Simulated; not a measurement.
Reaction (redistribution): `CB(C)BN` + `BCCBr` → `BCB(C)C` + `NBCBr`

Computed with an electronic-structure code on PBE0-D4/def2-TZVP structures; ΔE is electronic, products minus reactants. CCSD(T)/CBS is the MP2 limit (def2-TZVPP, def2-QZVPP) plus CCSD(T) − MP2 in def2-TZVPP, frozen cores. DFT in def2-TZVPP. B3LYP here is the variant with VWN-RPA as its local correlation; programs differ in this. For Br outer-core shells are correlated without core-valence functions, which leaves a few kJ/mol of doubt a bond. Scalar relativity is left out up to krypton. One conformer a species, not always the lowest.

`CB(C)BN`:

```xyz
14

C     0.890    0.252   -1.494
B     0.004   -0.240   -0.294
C    -0.065   -1.782   -0.005
B    -0.900    0.857    0.614
N    -0.448    1.556    1.732
H     1.065   -0.505   -2.266
H     0.570    1.185   -1.963
H     1.875    0.464   -1.047
H    -0.941   -2.139   -0.571
H    -0.254   -2.057    1.036
H     0.791   -2.348   -0.385
H    -2.042    1.084    0.289
H    -1.022    2.206    2.242
H     0.479    1.467    2.113
```

`BCCBr`:

```xyz
10

B    -0.602   -1.328   -0.077
C    -0.014   -0.063    0.610
C     0.342    1.099   -0.286
Br    1.814    0.616   -1.474
H    -0.688   -2.353    0.533
H    -1.043   -1.273   -1.189
H     0.813   -0.307    1.285
H    -0.830    0.255    1.289
H     0.689    1.977    0.255
H    -0.479    1.377   -0.945
```

`BCB(C)C`:

Z-matrix (Å, degrees):
```
C
B 1 1.585
B 1 1.542 2 105.8
H 1 1.092 2 110.9 3 123.3
H 1 1.097 2 105.2 3 -115.4
C 2 1.565 1 120.5 3 71.9
C 2 1.566 1 119.2 3 -107.7
H 3 1.199 1 120.5 2 -77.9
H 3 1.199 1 121.2 2 98.8
H 6 1.092 2 115.4 1 14.1
H 6 1.094 2 112.1 1 140.2
H 6 1.100 2 107.1 1 -105.0
H 7 1.100 2 106.7 1 -81.0
H 7 1.094 2 113.3 1 34.8
H 7 1.093 2 114.5 1 161.4
```

`NBCBr`:

Cartesian coordinates in Å:
```
N 0.290 0.101 -1.403
B 0.389 0.549 -0.101
C -0.301 -0.188 1.105
Br -1.310 -1.787 0.618
H -0.238 -0.726 -1.639
H 0.725 0.560 -2.183
H 1.024 1.539 0.139
H -1.010 0.464 1.618
H 0.431 -0.513 1.846
```

Question: Is it downhill or uphill in electronic energy at CCSD(T)/CBS, and by how much? (An estimate is asked.)

Answer: The calculation gave: Downhill: ΔE = -104.7 kJ/mol.

Question: What do these levels give: B3LYP-D4, PBE, PBE0, B3LYP, HF/def2-TZVPP, CCSD/CBS(def2)? (Best estimate.)

Answer: The calculation gave: B3LYP-D4 -104.0, PBE -102.7, PBE0 -103.2, B3LYP -101.1, HF/def2-TZVPP -95.0, CCSD/CBS(def2) -102.7 kJ/mol.

Largest T1 diagnostic among the species: 0.012.

In def2-TZVPP, CCSD(T) changes the Hartree–Fock value by −9.2 kJ/mol (the triples alone add −2.0 kJ/mol) and MP2 changes it by −14.5 kJ/mol.

Wall times of runs on species here (9 to 15 atoms): PBE0-D4/def2-TZVPP single point (4 runs), 2.2 to 3.4 s each; B3LYP-D4/def2-TZVPP single point (4 runs), 3.7 to 6 s each; MP2/def2-QZVPP single point (4 runs), 19 to 35 s each; PBE0-D4/def2-TZVP relaxation (4 runs), 21 s to 1.7 min each; PBE0-D4/def2-TZVP vibrational analysis, 82 s; CCSD(T)/def2-TZVPP single point (4 runs), 1.8 to 15 min each. They ran on 4 threads of Arm Neoverse V1 or Arm Neoverse V2 (where recorded). Some hosts were shared, and the program was a development build.
